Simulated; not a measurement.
Reaction (substitution at a C–Ge bond): `FB[CH2][GeH3]` + NH₃ → `NCBF` + GeH₄

Gas-phase electronic energies from the program, PBE0-D4/def2-TZVP geometries. CCSD(T)/CBS adds triple-zeta CCSD(T) − MP2 to the extrapolated MP2 energy (def2 sets, frozen cores). This one scheme is used for every species. Functionals use def2-TZVPP. For Ge outer-core shells are correlated without core-valence functions, which leaves a few kJ/mol of doubt a bond. Scalar relativity is left out up to krypton. One conformer a species, not always the lowest.

`FB[CH2][GeH3]`:

```xyz
10

F    -0.067    1.417   -2.006
B     0.718    0.852   -1.093
C     0.230    0.716    0.360
Ge   -0.627   -1.054    0.577
H     1.771    0.429   -1.485
H    -0.524    1.456    0.639
H     1.050    0.724    1.081
H     0.373   -2.172    0.239
H    -1.078   -1.203    2.039
H    -1.846   -1.165   -0.351
```

NH₃:

Z-matrix (Å, degrees):
```
N
H 1 1.013
H 1 1.013 2 107.1
H 1 1.013 2 107.1 3 -114.5
```

`NCBF`:

```xyz
9

N     0.318    1.263    0.307
C    -0.086   -0.115    0.499
B     0.114   -1.046   -0.730
F     0.406   -0.531   -1.916
H    -0.081    1.877    1.001
H     0.049    1.604   -0.606
H    -1.152   -0.258    0.775
H     0.462   -0.560    1.341
H    -0.030   -2.236   -0.671
```

GeH₄:

Z-matrix (Å, degrees):
```
Ge
H 1 1.534
H 1 1.534 2 109.5
H 1 1.534 2 109.5 3 -120.0
H 1 1.534 2 109.5 3 120.0
```

Problem. Is it downhill or uphill in electronic energy at CCSD(T)/CBS, and by how much? (Estimate.)

Solution. Computed: Uphill: ΔE = +92.7 kJ/mol.

Problem. What do these levels give: BLYP-D4, CAM-B3LYP-D4, BHLYP, CAM-B3LYP, HF/def2-SVP, CCSD(T)/def2-TZVPP? (Estimate.)

Solution. The program gave: BLYP-D4 81.8, CAM-B3LYP-D4 78.6, BHLYP 78.8, CAM-B3LYP 76.4, HF/def2-SVP 62.6, CCSD(T)/def2-TZVPP 91.0 kJ/mol.

Largest T1 diagnostic among the species: 0.012.

At CCSD(T), def2-SVP lies −22.0 kJ/mol from the extrapolated value and def2-TZVPP −1.7 kJ/mol. Leaving LDA and LC-ωPBE aside and taking each functional with its dispersion term where it has one, the values, not all of them listed here, spread over 10.5 kJ/mol, from CAM-B3LYP-D4 to PBE-QIDH. LDA lies −6.6 kJ/mol from PBE without D4.

Wall-clock times of runs on species here (4 to 10 atoms): BLYP-D4/def2-TZVPP single point (4 runs), 0.46 to 2.6 s each; CCSD(T)/def2-SVP single point (4 runs), 0.51 to 7.5 s each; CAM-B3LYP-D4/def2-TZVPP single point (4 runs), 0.56 to 3.8 s each; LC-wPBE/def2-TZVPP single point (3 runs), 0.75 to 3.4 s each; PBE0-D4/def2-TZVP relaxation (4 runs), 2.4 to 51 s each; PBE0-D4/def2-TZVP vibrational analysis (4 runs), 7.5 s to 2.4 min each. They ran on 2 to 4 threads of various AMD EPYC and Arm Neoverse processors (where recorded). Some hosts were shared, and the program was a development build.
